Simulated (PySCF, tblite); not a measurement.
Isomers of C5H8ClFO. Computed values, GFN2-xTB/tblite, gas phase, harmonic and unscaled. The method is semi-empirical: single wavenumbers can be off by several per cent or more. One conformer each.

Electronic energies: PBE0/pcSseg-1 single points on the GFN2-xTB geometries (PySCF, gas phase).

```csv
SMILES,"electronic energy, lowest = 0 (kJ/mol)"
CC[C@](C)(F)C(=O)Cl,0.0
C=C(COC)[C@@H](F)Cl,152.6
FCO[C@@H]1CC[C@@H]1Cl,119.4
```

Q: How do GFN2-xTB zero-point energies change the relative energies?

A: 
| SMILES | ZPE (kJ/mol) | of it from modes above 1550 cm⁻¹ | electronic (kJ/mol) | with ZPE, lowest = 0 (kJ/mol) | lowest mode (cm⁻¹) | rings |
| --- | --- | --- | --- | --- | --- | --- |
| CC[C@](C)(F)C(=O)Cl | 319.8 | 156.4 | 0.0 | 0.0 | 52 | 0 |
| FCO[C@@H]1CC[C@@H]1Cl | 324.8 | 142.6 | 119.4 | 124.4 | 49 | 1 |
| C=C(COC)[C@@H](F)Cl | 315.8 | 152.5 | 152.6 | 148.6 | 35 | 0 |

The zero-point energies span 9.0 kJ/mol, from `C=C(COC)[C@@H](F)Cl` to `FCO[C@@H]1CC[C@@H]1Cl`. The order is unchanged.

Q: And how do the electronic energies of GFN2-xTB itself compare?

A: `CC[C@](C)(F)C(=O)Cl` 0.0; `FCO[C@@H]1CC[C@@H]1Cl` 37.9; `C=C(COC)[C@@H](F)Cl` 117.3 kJ/mol, lowest = 0. Against the energies above, taken from the same isomer `CC[C@](C)(F)C(=O)Cl`, the largest difference is 81.5 kJ/mol.

Q: What do entropy and thermal enthalpy add at 298.15 K and 1 bar (rigid rotor, harmonic oscillator, one conformer each)?

A: 
```tsv
SMILES	point group	symmetry number	S (J/(mol K))	H − H(0) (kJ/mol)	ZPE + H − H(0) − TS (kJ/mol)
CC[C@](C)(F)C(=O)Cl	C1	1	400.7	27.59	227.9
FCO[C@@H]1CC[C@@H]1Cl	C1	1	385.4	24.13	234.0
C=C(COC)[C@@H](F)Cl	C1	1	410.6	27.48	220.9
```

Wall time of the runs with 16 atoms in the input: PBE0/pcSseg-1 NMR shielding in PySCF (3 runs), 27 s to 2.5 min each. They ran on one thread of various Arm Neoverse and Intel Xeon processors. Each time covers all that its run computed. The hosts were shared with other jobs, which can slow a run.
